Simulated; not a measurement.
The numbers below are computed, except where a source is named.
Cf, 98 electrons, occupied as [Rn] 5f10 7s2. Level of theory: scalar-relativistic Kohn-Sham, PBE, spin-polarised, spherical densities, point nucleus; open shells are filled with parallel spins first (spin-orbit coupling, left out, can overturn this in heavy ions) (a radial shooting solver on a logarithmic mesh with Libxc functionals).

Unscreened Slater integrals over Kohn-Sham orbitals (hartree). They are taken over the spin-up orbitals.

| integral | value |
|---|---|
| F0(7s,7s) | 0.23176 |
| F0(7s,5f) | 0.29670 |
| G3(7s,5f) | 0.015269 |
| F0(7s,6p) | 0.28908 |
| G1(7s,6p) | 0.026867 |
| F0(5f,5f) | 0.77605 |
| F2(5f,5f) | 0.37872 |
| F4(5f,5f) | 0.24544 |
| F6(5f,5f) | 0.17960 |
| F0(5f,6p) | 0.61582 |
| F2(5f,6p) | 0.26885 |
| G2(5f,6p) | 0.17889 |
| G4(5f,6p) | 0.13069 |
| F0(6p,6p) | 0.54609 |
| F2(6p,6p) | 0.29690 |

Derived for the open shells (J is the average intra-shell exchange parameter used in DFT+U). 5f: F4/F2 = 0.648, F6/F2 = 0.474, J = (286 F2 + 195 F4 + 250 F6)/6435 = 0.03125 hartree.

Cost: the run behind this took 0.44 s on one thread (processor not recorded).
